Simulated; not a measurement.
All-electron atom: Si+ in [Ne] 3p1 3d2 (not the ground configuration). Calculated with a radial shooting solver on a logarithmic mesh with Libxc functionals: Dirac Kohn-Sham, PBEsol, spin-unpolarised, spherical densities, finite nucleus; open shells fill j = l - 1/2 first; Fermi nuclear charge, rms radius 3.1224 fm.

Normalised radial functions P(r) = r R(r) (large component), r in bohr:

r          1s1/2    3p1/2
0.006795  0.6346   0.0012
0.008778  0.7963   0.0020
0.01134   0.9911   0.0032
0.01465   1.2208   0.0051
0.01892   1.4837   0.0082
0.02444   1.7724   0.0131
0.03182   2.0798   0.0210
0.04111   2.3591   0.0327
0.0531    2.5789   0.0501
0.0686    2.6891   0.0752
0.08861   2.6393   0.1096
0.1145    2.3978   0.1542
0.1479    1.9737   0.2072
0.191     1.4329   0.2626
0.2467    0.8869   0.3083
0.3187    0.4482   0.3256
0.4117    0.1749   0.2924
0.5318    0.0491   0.1906
0.6869    0.0091   0.0162
0.8874    0.0010  -0.2125
1.146     0.0001  -0.4505
1.481     0.0000  -0.6361
1.928     0.0000  -0.7096
2.491     0.0000  -0.6311
3.217     0.0000  -0.4430
4.156     0.0000  -0.2362
5.368     0.0000  -0.0900
6.934     0.0000  -0.0227
8.958     0.0000  -0.0034
11.57     0.0000  -0.0003

1s1/2: eigenvalue -1802.4 eV, 0 radial nodes, <r> = 0.111 bohr, 90 % of the charge inside 0.199 bohr. 3p1/2: eigenvalue -15.611 eV, 1 radial node at r = 0.701 bohr, <r> = 2.27 bohr, 90 % of the charge inside 3.47 bohr.

Cost: the run behind this took 0.1 s of wall time on one thread (processor not recorded).
